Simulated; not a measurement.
Species: sum formula HBO, charge 0, multiplicity 1. SMILES: [B]O

Atoms: B1, O2, H3. Bonds: B1-O2, O2-H3.

Optimised bond lengths (Å) and angles (degrees) at several levels: HF/def2-TZVP with the program; PBE/def2-TZVP with the program; MP2/def2-TZVP with the program.

```json
[
 {"coordinate": "B1-O2", "HF/def2-TZVP": "1.288", "PBE/def2-TZVP": "1.305", "MP2/def2-TZVP": "1.305"},
 {"coordinate": "O2-H3", "HF/def2-TZVP": "0.946", "PBE/def2-TZVP": "0.975", "MP2/def2-TZVP": "(withheld)"},
 {"coordinate": "B1-O2-H3", "HF/def2-TZVP": "123.5", "PBE/def2-TZVP": "124.4", "MP2/def2-TZVP": "(withheld)"}
]
```

Complete the blanks.


- O2-H3, MP2/def2-TZVP: 0.968
- B1-O2-H3, MP2/def2-TZVP: 121.3
